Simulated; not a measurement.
Reaction (formal exchange of groups at a C–Si bond): `OC[SiH](O)[SiH3]` + `C1[SiH2][SiH2]1` → `OC[SiH]1C[SiH2]1` + `O[SiH2][SiH3]`

Isolated molecules relaxed with PBE0-D4/def2-TZVP; ΔE leaves out vibrations. CBS: MP2 limit from def2 TZ/QZ plus the TZ coupled-cluster correction, frozen cores. Functionals use def2-TZVPP. Each species was taken in one conformer, which may not be the lowest. Close contacts that the SMILES don't draw, and that count in the energies: H···Si 1.64 Å in `OC[SiH]1C[SiH2]1`.

`OC[SiH](O)[SiH3]`:

Z-matrix (Å, degrees):
```
C
Si 1 1.887
O 1 1.421 2 110.3
H 1 1.094 2 110.3 3 -118.3
H 1 1.101 2 111.2 3 123.9
Si 2 2.350 1 111.9 3 -170.1
O 2 1.664 1 106.8 3 -47.2
H 2 1.485 1 109.4 3 66.1
H 3 0.962 1 108.0 2 43.9
H 6 1.488 2 111.5 1 -173.9
H 6 1.491 2 109.8 1 66.3
H 6 1.489 2 110.4 1 -52.9
H 7 0.958 2 117.7 1 -89.4
```

`C1[SiH2][SiH2]1`:

```xyz
9

C     0.012   -0.431    0.889
Si    1.050   -0.102   -0.664
Si   -1.063    0.573   -0.308
H    -0.286   -1.461    1.077
H     0.324    0.063    1.807
H     1.363   -1.282   -1.504
H     2.202    0.815   -0.499
H    -1.382    1.961    0.104
H    -2.221   -0.136   -0.901
```

`OC[SiH]1C[SiH2]1`:

Cartesian coordinates in Å:
```
O -0.809 -1.411 1.252
C 0.212 -1.577 0.295
Si 0.728 0.031 -0.546
C 0.419 1.588 0.353
Si -1.085 1.736 -0.893
H -1.487 -0.837 0.873
H 1.090 -1.964 0.824
H -0.047 -2.329 -0.464
H 1.932 -0.094 -1.404
H 1.150 2.384 0.236
H 0.135 1.445 1.394
H -0.336 0.384 -1.739
H -1.903 0.645 -0.180
```

`O[SiH2][SiH3]`:

Z-matrix (Å, degrees):
```
Si
Si 1 2.347
O 1 1.654 2 112.4
H 1 1.484 2 110.6 3 117.6
H 1 1.493 2 108.5 3 -123.5
H 2 1.489 1 110.0 3 177.8
H 2 1.491 1 110.1 3 58.6
H 2 1.488 1 111.4 3 -61.5
H 3 0.958 1 117.6 2 -58.8
```

```json
{"level": "ωB97M-V", "ΔE (kcal/mol)": "5.0"}
{"level": "PBE", "ΔE (kcal/mol)": "5.9"}
{"level": "PBE0", "ΔE (kcal/mol)": "7.3"}
{"level": "MP2/def2-QZVPP", "ΔE (kcal/mol)": "7.7"}
```

Task: What does CCSD(T)/CBS give? (Estimate.)

Result: Computed: +7.3 kcal/mol. The listed levels differ from it by -2.3, -1.4, 0.0, 0.4 kcal/mol.

Largest T1 diagnostic among the species: 0.014.

In def2-TZVPP, CCSD(T) changes the Hartree–Fock value by −4.8 kcal/mol (the triples alone add −0.7 kcal/mol) and MP2 changes it by −4.1 kcal/mol. From PBE to PBE0 (25 % exact exchange), in def2-TZVPP and without D4, ΔE moves by +1.4 kcal/mol.

CCSD(T)/CBS has its own doubt, a few kJ/mol and more with outer-core shells, so smaller differences from it don't rank the levels.

Wall-clock times of runs on species here (9 to 13 atoms): PBE0-D4/def2-TZVPP single point (4 runs), 2.6 to 5.5 s each on 2 to 4 threads; B97M-V/def2-TZVPP single point (2 runs), 6.5 to 7.5 s each on 2 threads; wB97M-V/def2-TZVPP single point (4 runs), 8.5 to 17 s each on 2 to 4 threads; PBE0-D4/def2-TZVP relaxation (4 runs), 18 to 61 s each on 2 to 4 threads; PBE0-D4/def2-TZVP vibrational analysis (2 runs), 73 to 80 s each on 2 threads; CCSD(T)/def2-TZVPP single point (4 runs), 2.4 s to 5.1 min each on 2 to 4 threads, plus one NVIDIA H100 GPU for one of the runs. They ran on various AMD EPYC and Arm Neoverse processors. The hosts and some GPUs were shared with other jobs. The program was a development build.
